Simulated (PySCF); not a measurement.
Ga(py)Et3, C₁₁H₂₀GaN.
Structure used (PBE0-D3(BJ)/def2-SVP), in Å, numbered top down from 1:
```
atom  x, y, z in Å
Ga1    0.023   -0.229   -0.961
N2     0.079   -0.142    1.188
C3    -0.936    0.400    1.866
C4    -0.964    0.435    3.256
C5     0.105   -0.114    3.960
C6     1.162   -0.676    3.247
C7     1.108   -0.668    1.858
H8    -1.746    0.820    1.264
H9    -1.813    0.887    3.772
H10    0.116   -0.102    5.052
H11    2.021   -1.116    3.756
H12    1.912   -1.091    1.250
C13    1.988   -0.211   -1.369
C14    2.273    0.136   -2.829
H15    2.440   -1.191   -1.129
H16    2.488    0.524   -0.711
H17    3.352    0.164   -3.065
H18    1.817   -0.593   -3.519
H19    1.862    1.123   -3.100
C20   -0.954    1.478   -1.348
C21   -0.251    2.738   -0.853
H22   -1.990    1.435   -0.964
H23   -1.071    1.525   -2.446
H24   -0.782    3.669   -1.120
H25   -0.135    2.745    0.245
H26    0.767    2.820   -1.268
C27   -0.973   -1.952   -1.184
C28   -2.377   -1.974   -0.590
H29   -0.363   -2.768   -0.757
H30   -1.022   -2.164   -2.267
H31   -2.905   -2.929   -0.757
H32   -2.363   -1.813    0.503
H33   -3.013   -1.180   -1.016
```

The calculation used PySCF, TDDFT PBE0/def2-SVPD, vertical, gas phase, core orbitals frozen in the response. Relativistic effects, spin–orbit coupling among them, are left out although an element past zinc is present.

Transition dipole moments from the ground state, in atomic units and in the frame of the coordinates above (overall signs are arbitrary), for the states with f of 0.002 or more among the lowest 11:

```csv
state,E (eV),μx,μy,μz
S1,3.381,-0.155,-0.033,-0.401
S2,3.394,0.032,0.154,0.522
S5,4.939,0.128,0.186,0.002
S7,5.504,0.058,0.222,0.021
S9,5.573,-0.576,0.291,-0.041
S10,5.960,0.075,0.215,0.059
S11,6.001,-0.080,0.174,-0.064
```

Q: Work out the oscillator strengths.

A: f = (2/3) ΔE |μ|² with ΔE in hartree (27.2114 eV).

```tsv
state	|μ|² (au)	|μ| (D)	f
S1	0.186	1.10	0.015
S2	0.297	1.39	0.025
S5	0.051	0.57	0.006
S7	0.053	0.59	0.007
S9	0.418	1.64	0.057
S10	0.055	0.60	0.008
S11	0.041	0.51	0.006
```

Q: What angle do the transition dipoles of S1 and S2 make?

A: |cos θ| = |μa·μb| / (|μa| |μb|) = 0.93, so θ ≈ 21° (taken between 0 and 90°, since the signs are arbitrary).

Q: What peak molar absorption coefficient would the strongest computed level give as a lone Gaussian band 0.4 eV wide at half height?

A: ε(max) = 2.175×10⁸ f / FWHM, with the width in cm⁻¹. S9: 2.175×10⁸ × 0.0571 / 3226 ≈ 3900 L mol⁻¹ cm⁻¹.

One conformer stands for the species.

Timing: the TDDFT PBE0/def2-SVPD run behind this (33 atoms in its input) took 2.6 min of wall time on 2 threads of Intel Xeon 6975P-C, with a peak memory of 3.6 GiB. The host was shared with other jobs, which can slow a run.
